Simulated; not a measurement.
At, 85 electrons, occupied as [Hg] 6p5 (the NIST ground configuration).

Calculated with a radial shooting solver on a logarithmic mesh with Libxc functionals: scalar-relativistic Kohn-Sham, r2SCAN, spin-polarised, spherical densities, finite nucleus; open shells are filled with parallel spins first (spin-orbit coupling, left out, can overturn this in heavy ions); meta-GGA in the generalised Kohn-Sham scheme; Fermi nuclear charge, rms radius 5.5391 fm.

Energy parts (eV):
| part | energy |
|---|---|
| total | -622124.91 |
| kinetic | 710290.96 |
| electron-nucleus | -1558456.76 |
| Hartree | 237243.53 |
| exchange-correlation | -11202.64 |

Orbitals (lengths in bohr, moments of r in powers of bohr; r(max) is where P^2 peaks):
| orbital | occ. | eigenvalue (eV) | r(max) | <1/r> |
|---|---|---|---|---|
| 1s up | 1 | -95971.97 | 0.009301 | 107.2 |
| 1s down | 1 | -95971.94 | 0.009301 | 107.2 |
| 2s up | 1 | -17431.45 | 0.05431 | 25.23 |
| 2s down | 1 | -17431.45 | 0.05431 | 25.23 |
| 2p up | 3 | -14827.22 | 0.04555 | 21.86 |
| 2p down | 3 | -14827.21 | 0.04555 | 21.86 |
| 3s up | 1 | -4265.920 | 0.1531 | 9.353 |
| 3s down | 1 | -4265.911 | 0.1532 | 9.353 |
| 3p up | 3 | -3524.060 | 0.1540 | 8.381 |
| 3p down | 3 | -3524.047 | 0.1540 | 8.381 |
| 3d up | 5 | -2799.314 | 0.1258 | 7.832 |
| 3d down | 5 | -2799.302 | 0.1258 | 7.832 |
| 4s up | 1 | -1012.372 | 0.3434 | 4.038 |
| 4s down | 1 | -1012.347 | 0.3434 | 4.038 |
| 4p up | 3 | -768.4300 | 0.3633 | 3.615 |
| 4p down | 3 | -768.4049 | 0.3633 | 3.615 |
| 4d up | 5 | -495.0811 | 0.3683 | 3.256 |
| 4d down | 5 | -495.0522 | 0.3683 | 3.256 |
| 4f up | 7 | -196.5956 | 0.3284 | 2.881 |
| 4f down | 7 | -196.5625 | 0.3284 | 2.881 |
| 5s up | 1 | -189.8266 | 0.7372 | 1.733 |
| 5s down | 1 | -189.7511 | 0.7373 | 1.733 |
| 5p up | 3 | -119.5836 | 0.8197 | 1.495 |
| 5p down | 3 | -119.5368 | 0.8198 | 1.494 |
| 5d up | 5 | -40.6475 | 0.9636 | 1.170 |
| 5d down | 5 | -40.5472 | 0.9635 | 1.172 |
| 6s up | 1 | -20.2921 | 1.726 | 0.6551 |
| 6s down | 1 | -19.5603 | 1.718 | 0.6589 |
| 6p up | 3 | -7.2868 | 2.172 | 0.4880 |
| 6p down | 2 | -6.5112 | 2.170 | 0.4848 |

The highest occupied level is 6p down at -6.511 eV. The electron density at the nucleus is 3.805e+06 e/bohr^3 (large components only).

Timing: the calculation behind this needed 0.32 s of wall time on one thread (processor not recorded).
